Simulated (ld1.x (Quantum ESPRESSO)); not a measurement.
neptunium: variants of one RRKJ potential

Base potential:

- Element: neptunium (Np)
- Generator: ld1.x (Quantum ESPRESSO) 7.5
- Type: norm-conserving RRKJ (Kleinman–Bylander form)
- Functional: LDA (PZ)
- Relativity: fully relativistic
- Frozen core: [Xe] 4f14 5d10
- Valence charge: 15
- Reference configuration: 5f4 6s2 6p6 6d0 7s0 7p0 (charge +3)
- Partial waves: 6p (bound): rc 2.70 bohr; 6d (bound, empty): rc 2.30 bohr; 5f (bound): rc 1.40 bohr; 6s (bound): rc 1.65 bohr
- Local potential: the s channel
- Core correction: a·sin(br)/r model core, default radius (core density twice the valence density)

Open shells are filled in proportion to 2j + 1 (rel_dist='average').

Cutoffs, loose and tight: the cutoffs (Ry, on a coarse ladder) from which the occupation-weighted sum of valence levels, in a spherical-Bessel basis at the reference potential, stays within 10 and 1 mRy of its value at 400 Ry. They do not see the model core or the augmentation charge, which bear on the density cutoff. Test errors are all-electron minus pseudo excitation energies from the reference, over the configurations 5f4 6s2 6p6 6d1 7s2 7p0; 5f4 6s2 6p6 6d1 7s1 7p0; 5f4 6s2 6p6 6d1 7s0 7p0; 5f4 6s2 6p6 6d2 7s1 7p0; 5f4 6s2 6p6 6d2 7s0 7p0; 5f3 6s2 6p6 6d2 7s1 7p0; 5f3 6s2 6p6 6d0 7s0 7p0. A dash means not determined; rows that change the core or the reference have their own tests. The largest error is taken over the tests solved by every variant that gives reliable tests at all: 5f3 6s2 6p6 6d0 7s0 7p0; 5f3 6s2 6p6 6d2 7s1 7p0; 5f4 6s2 6p6 6d1 7s0 7p0; 5f4 6s2 6p6 6d1 7s1 7p0; 5f4 6s2 6p6 6d2 7s0 7p0; 5f4 6s2 6p6 6d2 7s1 7p0.

Cutoffs are not given where the Bessel-basis levels miss the radial ones by over 6 mRy, ghosts where they miss by over 20 mRy; a channel whose overlap is not positive is not tested.

The default core radius of the base comes out at 1.08 bohr.

On the changes marked as counting shells twice: ld1.x takes every shell without a wave as core, so the model core holds the marked electrons as well and exchange and correlation see them twice. This cancels in the reference configuration, but the file is broken for other ones, and its errors say nothing about a proper core correction.

```tsv
change	outcome	cutoff, loose	cutoff, tight	bound ghosts	largest test error (meV)
base	generated	–	–	not determined	+122
wave 5f (bound): rc 1.40 bohr becomes 5f (bound): rc 1.20 bohr	generated	–	–	not determined	+121
reference 5f4 6s2 6p6 6d1 7s1 7p1 (7p, 7s counted twice)	generated	–	–	not determined	-1438 over the solved tests; 1 of 7 tests not solved or not reliable
wave 6p (bound): rc 2.70 bohr becomes 6p (bound): rc 2.88 bohr	generated	–	–	not determined	+122
all radii but the core radius scaled by about 0.81 (s 1.34, p 2.18, d 1.86, f 1.12 bohr)	generated	–	–	not determined	+109
core correction none	generated	–	–	not determined	+125
wave 6d (bound): rc 2.30 bohr becomes 6d (bound): rc 1.38 bohr	failed: compute_chi: n is too large	–	–	–	–
reference 5f4 6s2 6p6 6d1 7s1 7p0 (7s counted twice)	generated	–	–	not determined	-571
reference 5f4 6s2 6p6 6d1 7s1.5 7p0 (7s counted twice)	generated	–	–	not determined	-507
core correction a·sin(br)/r model core inside 0.78 bohr	generated	–	–	not determined	+122
```

What comes out with this change to the base: type TM; local potential the d channel?

outcome: generated; bound ghosts: none; largest test error (meV): +337.

What comes out with this change to the base: wave 6s (bound): rc 1.65 bohr becomes 6s (bound): rc 2.40 bohr?

outcome: generated; bound ghosts: not determined; largest test error (meV): +2795.

What comes out with this change to the base: scalar-relativistic?

outcome: generated; cutoff, loose: 100 Ry; cutoff, tight: 110 Ry; bound ghosts: none; largest test error (meV): +138.

Timing: 13 timed runs behind this (1 unconverged or failed) lasted 0.25 to 5 s of wall time each (median 3.2 s), on one thread (processor not recorded).
